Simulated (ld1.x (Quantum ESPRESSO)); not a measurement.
Configuration tests for thorium (ultrasoft)

| Quantity | Value |
| --- | --- |
| Element | thorium |
| Generator | ld1.x (Quantum ESPRESSO) 7.5 |
| Type | ultrasoft |
| Functional | PBE |
| Relativity | fully relativistic |
| Frozen core | [Xe] 4f14 5d10 |
| Valence charge | 12 |
| Reference configuration | 5f1 6s2 6p6 6d1 7s2 7p0 |
| Partial waves | 6s (bound): rcut 2.55, rcutus 3.15 bohr; 7s (bound): rcut 2.55, rcutus 3.15 bohr; 6p (bound): rcut 2.45, rcutus 2.65 bohr; 7p (bound, empty): rcut 2.45, rcutus 2.65 bohr; 6d (bound): rcut 1.95, rcutus 2.75 bohr; 6d channel at 2.15 Ry: rcut 1.95, rcutus 2.75 bohr; 5f (bound): rcut 0.90, rcutus 1.25 bohr; 5f channel at 0.2 Ry: rcut 0.90, rcutus 1.25 bohr |
| Local potential | all-electron potential smoothed inside 2.80 bohr (lloc = -1) |
| Core correction | none |
| Augmentation charge | built from norm-conserving waves at rcut, not smoothed further |

Open shells are filled in proportion to 2j + 1 (rel_dist='average').

Energies are relative to the spin-unpolarised reference configuration 5f1 6s2 6p6 6d1 7s2 7p0; without spin polarisation the order of configurations can differ from experiment. Not all tests gave a result: test run stopped at test 5 of 7 (negative rho).

Its overlap operator is not positive definite in a basis up to 400 Ry (lowest eigenvalue s -0.05, p1/2 -0.05), so the file is unfit for use: the generalised eigenproblem breaks down once the basis is large enough, and its test numbers describe a broken file.

```json
{"valence configuration": "5f0 6s2 6p6 6d2 7s2 7p0", "charge": "0", "ΔE all-electron (eV)": "-0.347", "error AE − PS (meV)": "-1722"}
{"valence configuration": "5f0 6s2 6p6 6d2 7s1 7p0", "charge": "+1", "ΔE all-electron (eV)": "6.543", "error AE − PS (meV)": "-320"}
{"valence configuration": "5f0 6s2 6p6 6d2 7s0 7p0", "charge": "+2", "ΔE all-electron (eV)": "18.720", "error AE − PS (meV)": "+2041"}
{"valence configuration": "5f0 6s2 6p6 6d2 7s1 7p1", "charge": "0", "ΔE all-electron (eV)": "2.845", "error AE − PS (meV)": "-324"}
```

Levels in the configuration 5f0 6s2 6p6 6d2 7s0 7p0:

| level | all-electron (eV) | pseudo (eV) |
| --- | --- | --- |
| 6s j=1/2 | -58.510 | -60.045 |
| 6p j=1/2 | -41.986 | -42.686 |
| 6p j=3/2 | -34.085 | -34.696 |
| 6d j=3/2 | -15.266 | -15.389 |
| 6d j=5/2 | -14.592 | -14.685 |

These tests converged, but a pseudo level misses the all-electron one widely, so the file describes the atom poorly there or has found another state: 5f0 6s2 6p6 6d2 7s2 7p0: 6s by 3.5 eV; 5f0 6s2 6p6 6d2 7s1 7p0: empty 5f by 2.6 eV; 5f0 6s2 6p6 6d2 7s0 7p0: empty 7s by 2.9 eV; 5f0 6s2 6p6 6d2 7s1 7p1: 7s by 1.4 eV. ld1.x printed “convergence not achieved” for 4 of the counted tests; their residual had stalled under 1e-8, short of the target of 1e-14.

A Bessel basis up to 400 Ry misses an occupied level by 0.23 Ry, so cutoffs and ghosts were not judged.  The potential misses its own reference levels by up to 2.6 eV, so it is not fit for use.

Cost: the calculation behind this took 10 s (wall time) on one thread (processor not recorded).
